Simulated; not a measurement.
Values are calculated unless marked as measured or tabulated.
Cm LXXIV, configuration [Ar] 3d5 (the NIST ground configuration). Level of theory: non-relativistic Kohn-Sham, B86b exchange with PBE correlation, spin-polarised, spherical densities, point nucleus; open shells are filled with parallel spins first (spin-orbit coupling, left out, can overturn this in heavy ions); relativity is left out, which matters for an element this heavy (a radial shooting solver on a logarithmic mesh with Libxc functionals).

Unscreened Slater integrals over Kohn-Sham orbitals (cm^-1). They are taken over the spin-up orbitals. Empty in this configuration: 4s.

\begin{tabular}{lr}
integral & value \\ \hline
F0(3d,3d) & 1575400 \\
F2(3d,3d) & 820890 \\
F4(3d,3d) & 532630 \\
F0(3d,3p) & 1428800 \\
F2(3d,3p) & 679870 \\
G1(3d,3p) & 687070 \\
G3(3d,3p) & 470240 \\
F0(3d,3s) & 1374900 \\
G2(3d,3s) & 480030 \\
F0(3d,2p) & 1975600 \\
F2(3d,2p) & 639470 \\
G1(3d,2p) & 617600 \\
G3(3d,2p) & 358170 \\
F0(3d,4s) & 858390 \\
G2(3d,4s) & 77636 \\
F0(3p,3p) & 1344200 \\
F2(3p,3p) & 676850 \\
F0(3p,3s) & 1299800 \\
G1(3p,3s) & 822860 \\
F0(3p,2p) & 1770500 \\
F2(3p,2p) & 461580 \\
G0(3p,2p) & 179020 \\
G2(3p,2p) & 200450 \\
F0(3p,4s) & 835580 \\
G1(3p,4s) & 88847 \\
F0(3s,3s) & 1264300 \\
F0(3s,2p) & 1657200 \\
G1(3s,2p) & 172160 \\
F0(3s,4s) & 824870 \\
G0(3s,4s) & 66998 \\
F0(2p,2p) & 3620500 \\
F2(2p,2p) & 1739800 \\
F0(2p,4s) & 956380 \\
G1(2p,4s) & 55223 \\
F0(4s,4s) & 679420 \\
\end{tabular}

Derived for the open shells (J is the average intra-shell exchange parameter used in DFT+U). 3d: Racah B = F2/49 - 5 F4/441 = 10710 cm^-1, C = 35 F4/441 = 42270 cm^-1, C/B = 3.95, F4/F2 = 0.649, J = (F2 + F4)/14 = 96680 cm^-1.

Run time: the run behind this took 0.11 s of wall time on one thread (processor not recorded).
